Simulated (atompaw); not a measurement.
# C: PAW (atompaw) pseudisation with PBE, non-relativistic reference atom.

```
Element                 : carbon (C)
Generator               : atompaw 4.2.0.5
Type                    : PAW
Functional              : PBE
Relativity              : non-relativistic
Frozen core             : [He]
Valence charge          : 4
Reference configuration : 2s2 2p2
Partial waves           : 2s (bound): rc 1.20 bohr; 2s channel at -0.5 Ry: rc 1.20 bohr; 2p (bound): rc 2.25 bohr; 2p channel at 1.3 Ry: rc 2.25 bohr; 3d channel at 0.15 Ry: rc 2.25 bohr; 3d channel at 0.7 Ry: rc 2.25 bohr
Local potential         : bessel scheme, radius 1.90 bohr
Core correction         : smooth core density matched at 1.35 bohr
Augmentation charge     : sinc compensation charge, radius 1.58 bohr; PAW radius 2.25 bohr; waves and projectors: custom rrkj gramschmidtortho
```

All-electron outer shells of the reference configuration (PBE, non-relativistic, ld1.x):

| shell | level (eV) | outermost node (bohr) | outermost maximum (bohr) |
| --- | --- | --- | --- |
| 2s | -13.74 | 0.38 | 1.22 |
| 2p | -5.29 | – | 1.20 |

Task: Does the generator finish with these settings?

Result: Yes, a potential is produced.

Task: Estimate the cutoffs (Ry, on a coarse ladder) from which the occupation-weighted sum of valence levels, in a spherical-Bessel basis at the reference potential, stays within 10 and 1 mRy of its value at 400 Ry.

Result: 12 Ry and 25 Ry.

Task: What does a ghost test show?

Result: No extra level below or beside the all-electron valence levels (s, p, d, f tested).

Task: Is the overlap operator S = 1 + Σ q|β⟩⟨β| positive definite (Bessel basis up to 400 Ry)?

Result: Yes: its lowest eigenvalue is 0.04 (s channel).

Cost: the atompaw run behind this needed 0.71 s of wall time on one thread (processor not recorded).
